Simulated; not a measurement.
Reactions of GaH5O3Si (`[OH][Ga]([OH])[O][SiH3]`).

Computed with an electronic-structure code on PBE0-D4/def2-TZVP structures; ΔE is electronic, products minus reactants. CCSD(T)/CBS is the MP2 limit (def2-TZVPP, def2-QZVPP) plus CCSD(T) − MP2 in def2-TZVPP, frozen cores. This one scheme is used for every species. DFT in def2-TZVPP. For Br, Ga outer-core shells are correlated without core-valence functions, which leaves a few kJ/mol of doubt a bond. Scalar relativity is left out up to krypton. Each species was taken in one conformer, which may not be the lowest.

| reaction | B2PLYP (kJ/mol) | ωB97X-V (kJ/mol) | ωB97M-V (kJ/mol) | HF/CBS(def2) (kJ/mol) | CCSD(T)/CBS(def2) (kJ/mol) |
| --- | --- | --- | --- | --- | --- |
| `[OH][Ga]([OH])[O][SiH3]` + `N=C([SiH3])S` → `[OH][Ga]([SH])[O][SiH3]` + `N=C(O)[SiH3]` | -48 | -56 | -57 | -58 | -46 |
| `[OH][Ga]([OH])[O][SiH3]` → `[OH][Ga]([OH])[OH]` + `[SiH2]` | 333 | 344 | 329 | 341 | 335 |
| `[OH][Ga]([OH])[O][SiH3]` + `[SH][Al]([SH])[Br]` → `[OH][Ga]([Br])[O][SiH3]` + `[OH][Al]([SH])[SH]` | -43 | -42 | -44 | -47 | -39 |
| `[OH][Ga]([OH])[O][SiH3]` + H₂S → `[OH][Ga]([OH])[SH]` + `O[SiH3]` | -17 | -18 | -21 | -6 | -19 |
| `[OH][Ga]([OH])[O][SiH3]` + H–F → `[OH][Ga]([OH])[F]` + `O[SiH3]` | -14 | -14 | -14 | -15 | -3 |
| `[OH][Ga]([OH])[O][SiH3]` + `[SiH3]SCS` → `[SiH3][SiH2]SCS` + `[OH][Ga]([OH])[OH]` | 102 | 93 | 96 | 135 | 93 |
| `[OH][Ga]([OH])[O][SiH3]` + CH₃OH → `C[O][Ga]([OH])[OH]` + `O[SiH3]` | 19 | 19 | 19 | 29 | 20 |
| `[OH][Ga]([OH])[O][SiH3]` + NH₃ → `[NH2][Ga]([OH])[OH]` + `O[SiH3]` | 38 | 37 | 35 | 46 | 35 |
| `[OH][Ga]([OH])[O][SiH3]` + `O[Si@H](Cl)[Si@H](F)Cl` → `[OH][Ga]([Cl])[O][SiH3]` + `O[Si@H](Cl)[Si@@H](O)F` | -64 | -64 | -66 | -74 | -62 |
| `[OH][Ga]([OH])[O][SiH3]` + `BBBr` → `[OH][Ga]([Br])[O][SiH3]` + `BBO` | -107 | -109 | -112 | -120 | -103 |

Largest T1 diagnostic: 0.014, for `[OH][Ga]([OH])[F]`.

Wall times of runs on species here (2 to 13 atoms): PBE0-D4/def2-TZVPP single point (25 runs), 0.15 to 8.5 s each on 2 to 4 threads; PBE0-D4/def2-TZVP vibrational analysis (20 runs), 0.9 s to 3.6 min each on 2 to 4 threads, plus one NVIDIA H100 GPU for one of the runs. They ran on various AMD EPYC, Arm Neoverse and Intel Xeon processors (where recorded). Some hosts and some GPUs were shared, and the program was a development build.
